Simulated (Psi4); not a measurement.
Here is a job for Psi4.
```
memory 2 GB

molecule {
0 2
F     0.00000000    0.00000000    0.00000000
}

set {
  basis sto-3g
  reference uks
}

energy('b3lyp')
print_variables()
```

Problem. What does this run give for the total energy?

Solution. 
```json
{
 "total_energy": "-98.26935 hartree"
}
```

The minimal basis has only 5 functions, and the five alpha electrons fill them all. So <S^2> is 0.750, with no spin contamination.
